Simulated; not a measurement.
The numbers below are computed, except where a source is named.
All-electron atom: Th4+ in [Rn]. Level of theory: Dirac Kohn-Sham, exchange-only PBE, spin-unpolarised, spherical densities, finite nucleus; Fermi nuclear charge, rms radius 5.7848 fm (a radial shooting solver on a logarithmic mesh with Libxc functionals).

Normalised radial functions P(r) = r R(r) (large component), r in bohr:

```
   r/bohr * 5d3/2, o 5d5/2 (the largest magnitude, 1.19, reaches the edge; | marks zero, & curves that meet)
0.0006435                             &
0.0008651                             &
 0.001163                             &
 0.001564                             &
 0.002086                             &
 0.002804                             &
  0.00377                             &
 0.005069                             &
 0.006761                             &
  0.00909                             &
  0.01222                             &
  0.01643                             |&
  0.02209                             |o*
  0.02946                             | o*
  0.03961                             |   o*
  0.05326                             |      o*
   0.0716                             |         &
   0.0955                             |         &
   0.1284                             |     *o
   0.1726                          *o |
   0.2321                *o           |
   0.3096              o*             |
   0.4162                         o*  |
   0.5595                             |             o *
   0.7523                             |                         o*
    1.003                             |                        &
    1.349                             |             *o
    1.814                             |    *o
    2.438                             |&
    3.252                             &
    4.373                             &
    5.879                             &
```

5d3/2: eigenvalue -126.05 eV, 2 radial nodes at r = 0.158, 0.436 bohr, <r> = 0.913 bohr, 90 % of the charge inside 1.33 bohr. 5d5/2: eigenvalue -119.20 eV, 2 radial nodes at r = 0.163, 0.449 bohr, <r> = 0.941 bohr, 90 % of the charge inside 1.37 bohr.

Timing: the run behind this took 0.16 s (wall time) on one thread (processor not recorded).
